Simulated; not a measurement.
Neutral zinc, configuration [Ar] 3d10 4s1 4p1 (not the ground configuration). Calculated with a radial shooting solver on a logarithmic mesh with Libxc functionals: scalar-relativistic Kohn-Sham, AM05, spin-polarised, spherical densities, finite nucleus; open shells are filled with parallel spins first; Fermi nuclear charge, rms radius 3.9283 fm.

Local quantities along the radius. ELF = 1/(1 + alpha^2) is the electron localisation function; alpha = (tau - tau_W)/tau_unif compares the Pauli kinetic energy density with that of the uniform gas (summed over spins). tau is taken from the large components.

```
   r/bohr * ELF (the largest magnitude, 1, reaches the edge; | marks zero)
 0.003404 |                                                      *
 0.004505 |                                                      *
 0.006008 |                                                      *
 0.007949 |                                                      *
   0.0106 |                                                      *
  0.01403 |                                                      *
  0.01871 |                                                      *
  0.02476 |                                                     *
  0.03302 |                                                    *
  0.04404 |                                            *
  0.05827 |                          *
  0.07772 |               *
   0.1028 |                      *
   0.1372 |                                      *
   0.1815 |                                           *
    0.242 |                                *
   0.3202 |           *
   0.4271 |                     *
   0.5651 |                                       *
   0.7538 |                                         *
   0.9973 |                               *
     1.33 |               *
     1.76 |         *
    2.347 |                *
    3.106 |                           *
    4.143 |                        *
    5.481 |            *
    7.311 |  *
    9.673 *
     12.9 *
```

On this mesh the ELF has minima near r = 0.078, 0.32, 1.8 bohr, which separate the shells, and maxima near 0.18 (0.81), 0.65 (0.77), 3.6 (0.51).

Timing: the run behind this took 0.21 s of wall time on one thread (processor not recorded).
